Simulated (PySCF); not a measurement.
An unknown shows these calculated signals:

1H NMR (300 MHz, computed): δ 4.63 (d, 2H), 3.48 (d, 6H), 3.13 (sept, 1H), 2.59 (m, 1H), 1.20 (d, 6H).

13C{1H} NMR (computed): δ 62.9 (CH), 24.9 (CH3).

Calculated, not measured (PySCF): PBE0-D3(BJ)/def2-SVP structure, shieldings: GIAO HF/pcSseg-1. One averaged value for each set of equivalent atoms, isolated molecule, relativity neglected, a single conformation.

Scale: TMS for 1H (σ = 31.69 ppm) and 13C (σ = 190.85 ppm) (reference shieldings calculated alike).

**Question.** Which of these does the molecule contain: a carboxylic acid, a Si–H bond, a three-membered ring, a CH3CH2 unit, a (CH3)2CH unit?

**Answer.** 
- A carboxylic acid: no.
- A Si–H bond: yes (δH 4.63 (d)).
- A three-membered ring: no.
- A CH3CH2 unit: no.
- A (CH3)2CH unit: yes (δC 24.9, 62.9; δH 1.20 (d), 3.13 (sept)).

The data belong to SMILES [SiH]([SiH2]OC(C)C)([SiH3])[SiH3], C3H16OSi4; they needn't prove each group on their own.

Carbon signals by region: 1 at 50–100 ppm, 1 below 50 ppm.

Shifts are as computed. Against solution values, carbons near 30 ppm lie about -0 ppm off and those near 130 ppm about +7 ppm. Of 1211 compounds with measured shifts, 218 miss one by over three times the rms of a fit or turn the order of signals round; such compounds aren't used in these exercises. Multiplicities follow the n + 1 count of equivalent neighbours, as no J values were calculated; m marks all less simple cases, F and P coupling included.

Time and hardware: the HF/pcSseg-1 NMR shielding run behind this (24 atoms in its input) needed 41 s of wall time on one thread (processor not recorded).
